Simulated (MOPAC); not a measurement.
MOPAC input (PM7):

```
PM7 FORCE THERMO(298,298) PRECISE LET GEO-OK AUX(PRECISION=9) THREADS=1
F2OS

O     1.37350966 1   -0.14984131 1   -0.35856841 1
S     0.16036826 1   -0.00708654 1    0.40083999 1
F    -0.63931858 1    1.19434382 1   -0.22422225 1
F    -0.87020501 1   -1.04823344 1   -0.17149602 1
```

Output:

```
 *******************************************************************************
 **                                                                           **
 **                              MOPAC v23.2.5                                **
 **                                                                           **
 *******************************************************************************
 ** MOPAC's Digital Object Identifier: https://doi.org/10.5281/zenodo.6511958 **
 **                                                                           **
 ** Please cite the open-source release paper for use of this MOPAC version:  **
 ** J. E. Moussa and J. J. P. Stewart (2026)                                  **
 ** MOPAC: An open-source semiempirical molecular orbital program             **
 ** J. Open Source Softw., 11(119), 8025, https://doi.org/10.21105/joss.08025 **
 *******************************************************************************

                              PM7 CALCULATION RESULTS

 *******************************************************************************
 *  PM7        - The PM7 Hamiltonian to be used
 *  GEO-OK     - OVERRIDE INTERATOMIC DISTANCE AND OTHER SAFETY CHECKS
 *  LET        - OVERRIDE SOME SAFETY CHECKS
 *  PRECISE    - TIGHTER CRITERIA TO BE USED
 *  FORCE      - FORCE CALCULATION SPECIFIED
 *  AUX        - OUTPUT AUXILIARY INFORMATION
 *  THERMO     - THERMODYNAMIC QUANTITIES TO BE CALCULATED
 *******************************************************************************
PM7 FORCE THERMO(298,298) PRECISE LET GEO-OK AUX(PRECISION=9) THREADS=1
 F2OS

   ATOM   CHEMICAL          X               Y               Z
  NUMBER   SYMBOL      (ANGSTROMS)     (ANGSTROMS)     (ANGSTROMS)

     1       O          1.37350966  *  -0.14984131  *  -0.35856841  *
     2       S          0.16036826  *  -0.00708654  *   0.40083999  *
     3       F         -0.63931858  *   1.19434382  *  -0.22422225  *
     4       F         -0.87020501  *  -1.04823344  *  -0.17149602  *

          CARTESIAN COORDINATES

    NO.       ATOM           X           Y           Z

     1         O          1.3735     -0.1498     -0.3586
     2         S          0.1604     -0.0071      0.4008
     3         F         -0.6393      1.1943     -0.2242
     4         F         -0.8702     -1.0482     -0.1715

 General Reference for PM7:
 "Optimization of Parameters for Semiempirical Methods VI: More Modifications to the
 NDDO Approximations and Re-optimization of Parameters", J. J. P. Stewart, J. Mol. Mod., 1:32, 19 (2013)
 https://link.springer.com/article/10.1007/s00894-012-1667-x

           Empirical Formula: O S F2  =     4 atoms

      MOLECULAR POINT GROUP   :   Cs

      RHF CALCULATION, NO. OF DOUBLY OCCUPIED LEVELS = 13

          HEAT OF FORMATION =    -127.747012 KCALS/MOLE

          CARTESIAN COORDINATE DERIVATIVES

   NUMBER  ATOM         X            Y            Z

     1       O      0.001993    -0.001543    -0.001750
     2       S     -0.006203     0.000779     0.000901
     3       F      0.002107     0.001996    -0.000992
     4       F      0.002102    -0.001233     0.001841

 DIPOLE           X         Y         Z       TOTAL
 POINT-CHG.     3.228    -2.596    -2.945     5.083
 HYBRID        -0.877     1.036     1.175     1.795
 SUM            2.351    -1.560    -1.770     3.331

          GRADIENT NORM =   0.00825

          MOLECULAR WEIGHT =   86.06

          ROTATIONAL CONSTANTS IN CM(-1)

          A =    0.29572899   B =    0.27241499   C =    0.16610144

           PRINCIPAL MOMENTS OF INERTIA IN UNITS OF 10**(-40)*GRAM-CM**2

          A =       94.6568   B =      102.7578   C =      168.5281

          ORIENTATION OF MOLECULE IN FORCE CALCULATION

    NO.       ATOM         X         Y         Z

     1          O      -1.3757   -0.2901   -0.3292
     2          S       0.0627   -0.2901   -0.3292
     3          F       0.5264    1.2128   -0.3292
     4          F       0.5264   -0.4790    1.1618

    FIRST DERIVATIVES WILL BE USED IN THE CALCULATION OF SECOND DERIVATIVES

    FOR POINT-GROUP Cs   THERE ARE   2 UNIQUE SYMMETRY FUNCTIONS.


(To convert to Hartree/Bohr^2, multiply by (10^(-21) x N x a0^2)/(4.184 x 627.51) =  0.0642)

           FORCE MATRIX IN MILLIDYNES/ANGSTROM

                  O  1       S  2       F  3       F  4
 ------------------------------------------------------
     O    1   8.579449
     S    2   7.849525  10.186337
     F    3   0.624285   3.266022   3.767980
     F    4   0.624435   3.265451   0.585163   3.767980

          HEAT OF FORMATION =    -127.747012 KCALS/MOLE

          ZERO POINT ENERGY       5.017 KCAL/MOL

           NORMAL COORDINATE ANALYSIS (Total motion = 1 Angstrom)

   Root No.       1         2         3         4         5         6

                 1 A'      1 A"      2 A'      2 A"      3 A'      4 A'

                 276.7     281.6     396.9     667.4     741.2    1145.6

           1   -0.1073   -0.0000   -0.1056   -0.0000   -0.0952    0.6502
           2   -0.0984    0.2927   -0.1964   -0.0266   -0.0002    0.0110
           3   -0.1117   -0.2579   -0.2228    0.0234   -0.0002    0.0124
           4   -0.1204    0.0000   -0.1284    0.0000   -0.0677   -0.3176
           5   -0.0449   -0.1298    0.1454   -0.2037   -0.1629   -0.0127
           6   -0.0509    0.1144    0.1650    0.1795   -0.1849   -0.0144
           7    0.1467   -0.2171    0.1528    0.1194    0.0972   -0.0058
           8   -0.1317   -0.0243    0.0641    0.3253    0.3097    0.0146
           9    0.2760    0.0000   -0.1371   -0.0000    0.0044   -0.0006
          10    0.1467    0.2171    0.1528   -0.1194    0.0972   -0.0058
          11    0.2903   -0.0031   -0.1440    0.0409   -0.0346   -0.0024
          12   -0.0959    0.0241    0.0464   -0.3227    0.3078    0.0144

           MASS-WEIGHTED COORDINATE ANALYSIS (NORMAL COORDINATES)

   Root No.       1         2         3         4         5         6

                 1 A'      1 A"      2 A'      2 A"      3 A'      4 A'

                 276.7     281.6     396.9     667.4     741.2    1145.6

           1   -0.1827   -0.0000   -0.1813   -0.0000   -0.1524    0.8215
           2   -0.1676    0.5130   -0.3372   -0.0404   -0.0002    0.0139
           3   -0.1901   -0.4521   -0.3826    0.0356   -0.0003    0.0157
           4   -0.2900    0.0000   -0.3122    0.0000   -0.1534   -0.5680
           5   -0.1082   -0.3222    0.3533   -0.4377   -0.3692   -0.0227
           6   -0.1227    0.2839    0.4010    0.3857   -0.4190   -0.0257
           7    0.2722   -0.4146    0.2860    0.1975    0.1696   -0.0080
           8   -0.2443   -0.0464    0.1200    0.5380    0.5402    0.0200
           9    0.5119    0.0000   -0.2565   -0.0000    0.0076   -0.0008
          10    0.2722    0.4146    0.2860   -0.1975    0.1696   -0.0080
          11    0.5385   -0.0058   -0.2695    0.0676   -0.0604   -0.0033
          12   -0.1780    0.0461    0.0868   -0.5337    0.5369    0.0198

          DESCRIPTION OF VIBRATIONS

 VIBRATION          1    1A'         ATOM PAIR     ENERGY CONTRIBUTION    RADIAL
 FREQUENCY           276.72         S 2 -- F 3         +42.1% ( 88.9%)      0.2%
 TRANSITION DIPOLE   1.1652         S 2 -- F 4         +42.1% ( 88.9%)      0.2%
 TRAVEL (Ang.)       0.1937         O 1 -- S 2         +15.8% ( 54.4%)     58.8%
 REDUCED MASS        6.4979
 EFFECTIVE MASS     21.4926
 FORCE CONSTANT      0.2932

 VIBRATION          2    1A"         ATOM PAIR     ENERGY CONTRIBUTION    RADIAL
 FREQUENCY           281.64         O 1 -- S 2         +49.5% ( 82.6%)      0.0%
 TRANSITION DIPOLE   2.2704         S 2 -- F 4         +25.2% ( 59.0%)      6.1%
 TRAVEL (Ang.)       0.2043         S 2 -- F 3         +25.2% ( 59.0%)      6.1%
 REDUCED MASS        5.7384
 EFFECTIVE MASS     20.2848
 FORCE CONSTANT      0.2682

 VIBRATION          3    2A'         ATOM PAIR     ENERGY CONTRIBUTION    RADIAL
 FREQUENCY           396.86         O 1 -- S 2         +33.9% ( 80.2%)      1.5%
 TRANSITION DIPOLE   3.5159         S 2 -- F 4         +33.1% ( 79.3%)      0.3%
 TRAVEL (Ang.)       0.1550         S 2 -- F 3         +33.1% ( 79.3%)      0.3%
 REDUCED MASS        7.0752
 EFFECTIVE MASS     23.5682
 FORCE CONSTANT      0.6566

 VIBRATION          4    2A"         ATOM PAIR     ENERGY CONTRIBUTION    RADIAL
 FREQUENCY           667.38         S 2 -- F 4         +45.2% ( 76.6%)     86.1%
 TRANSITION DIPOLE   4.4036         S 2 -- F 3         +45.2% ( 76.6%)     86.1%
 TRAVEL (Ang.)       0.1137         O 1 -- S 2          +9.7% ( 35.5%)      0.0%
 REDUCED MASS        7.8109
 EFFECTIVE MASS     23.0732
 FORCE CONSTANT      2.0498

 VIBRATION          5    3A'         ATOM PAIR     ENERGY CONTRIBUTION    RADIAL
 FREQUENCY           741.21         S 2 -- F 3         +44.1% ( 74.5%)     83.5%
 TRANSITION DIPOLE   4.0682         S 2 -- F 4         +44.1% ( 74.5%)     83.5%
 TRAVEL (Ang.)       0.1100         O 1 -- S 2         +11.7% ( 38.4%)      0.0%
 REDUCED MASS        7.5227
 EFFECTIVE MASS     23.0374
 FORCE CONSTANT      2.4350

 VIBRATION          6    4A'         ATOM PAIR     ENERGY CONTRIBUTION    RADIAL
 FREQUENCY          1145.60         O 1 -- S 2         +81.2% ( 99.9%)     99.8%
 TRANSITION DIPOLE   3.6278         S 2 -- F 3          +9.4% ( 34.0%)     13.4%
 TRAVEL (Ang.)       0.0743         S 2 -- F 4          +9.4% ( 34.0%)     13.4%
 REDUCED MASS       10.6569
 EFFECTIVE MASS     20.6249
 FORCE CONSTANT      8.2404

      SYMMETRY NUMBER FOR POINT-GROUP Cs  =  1

          SYSTEM IS A GROUND STATE

 F2OS

          MOLECULE IS NOT LINEAR

          THERE ARE  6 GENUINE VIBRATIONS IN THIS SYSTEM
          THIS THERMODYNAMICS CALCULATION IS LIMITED TO
          MOLECULES WHICH HAVE NO INTERNAL ROTATIONS

                    CALCULATED THERMODYNAMIC PROPERTIES
                                          *
   TEMP. (K)   PARTITION FUNCTION   H.O.F.    ENTHALPY  HEAT CAPACITY ENTROPY
                                   KCAL/MOL   CAL/MOLE    CAL/K/MOL  CAL/K/MOL

 298.00  VIB.     0.2302D+01                   909.2295     6.7869     4.7082
         ROT.     0.4567D+05                   888.2803     2.9808    24.3020
         INT.     0.1051D+06                  1797.5098     9.7677    29.0102
         TRA.     0.7718D+27                  1480.4672     4.9680    39.2681
         TOT.                     -127.747    3277.9770    14.7357    68.2784

   *: NOTE: HEATS OF FORMATION ARE RELATIVE TO THE
            ELEMENTS IN THEIR STANDARD STATE AT 298K
              (=  Standard Enthalpy of Formation).

            Hvib:  Zero-point energy is not included.
                   frequencies of less than zero cm-1 are not included.
            Hrot = (3/2)RT
            Htra = (3/2)RT + pV = (5/2)RT

            Heat capacity is Cp, not Cv

          For more information, see: HTTP://OpenMOPAC.net/Manual/thermochemistry.html

           FORCE CONSTANT IN CARTESIAN COORDINATES (Millidynes/A)

    ATOM   CHEMICAL       X               Y               Z
   NUMBER   SYMBOL  FORCE CONSTANT  FORCE CONSTANT  FORCE CONSTANT

      1       O        8.541569        0.396115        0.405736
      2       S        8.654003        3.583575        3.710930
      3       F        0.731955        3.321856        0.341443
      4       F        0.731956        0.422584        3.240714

 **********************
 *                    *
 * JOB ENDED NORMALLY *
 *                    *
 **********************

 == MOPAC DONE ==
```
